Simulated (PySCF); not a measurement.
**What settings do to a single point of Eu(CH3)3**

The sound run of Eu(CH3)3 (singlet in the valence; each metal's 4f electrons, 6 of them, lie in its core potential, out of spins and levels) uses PySCF 2.14.0, RKS PBE, Eu lcecp-1-SVP with ECP52, C def2-SVP, H def2-SVP; non-relativistic Hamiltonian with scalar-relativistic core potentials where named; density fitting; no spin-orbit coupling, grid (50, 194), threshold 1e-8 Eh and 55 cycles, at the relaxed geometry:

```xyz
13

Eu    0.0000    0.0000   -0.9541
C     2.1783   -0.0016    0.0447
H     2.9995    0.3318   -0.6336
H     2.1988    0.6851    0.9227
H     2.4602   -1.0122    0.4208
C    -1.0878    1.8873    0.0447
H    -1.7871    2.4317   -0.6336
H    -1.6927    1.5616    0.9227
H    -0.3535    2.6366    0.4208
C    -1.0906   -1.8857    0.0447
H    -1.2124   -2.7635   -0.6336
H    -0.5061   -2.2467    0.9227
H    -2.1066   -1.6245    0.4208
```

There Eu1 has a Mulliken charge of 0.87 e and the dipole about the centre of mass is 4.35 D. Each run below changes one thing and starts from free metal ions and neutral atoms unless it says otherwise; with 55 cycles, smearing, a level shift and second-order steps follow where DIIS fails, and their cycles count. Energy shifts count from the sound run. On f atoms grids over 110 angular points are at least (60, 302).

```
       change        outcome  cycles  energy shift (eV)  largest force component (eV/Å)  charge on Eu1 (e)  dipole about the centre of mass (D)
cycle limit 5  not converged       5                  –                               –                  –                                    –
```

(1) One further run converged with energy shift (eV) 0.57, largest force component (eV/Å) 1.35, charge on Eu1 (e) 0.92, dipole about the centre of mass (D) 4.75. Which change was it?
A. all coordinates × 1.05
B. start from a density of up to 30 smeared cycles (not counted)
C. grid (15, 26)

(2) And the other changes listed?

Unsound on purpose, so not properties of the compound: grid (15, 26).

Forces carry noise of the integration grid, about 0.01 to 0.03 eV/Å.

A frequency check found unstable modes (3, the lowest at -37 cm⁻¹), so the relaxed geometry is a saddle point, or these are noise. An lcecp potential fixes the number of 4f electrons, so in runs with it no electron can move into or out of that shell.

Answers

(1) A.

(2) 
```
                                                       change    outcome  cycles  energy shift (eV)  largest force component (eV/Å)  charge on Eu1 (e)  dipole about the centre of mass (D)
                                                grid (15, 26)  converged       9               1.12                            0.90               0.96                                 4.37
start from a density of up to 30 smeared cycles (not counted)  converged       7             0.0000                            0.01               0.87                                 4.35
```

Timing: 6 timed runs behind this (inputs of 13 atoms; 1 unconverged or failed) lasted 2.5 s to 2 min of wall time each (median 7 s), on 2 threads of Arm Neoverse V1. The hosts were shared, so the times are rough.
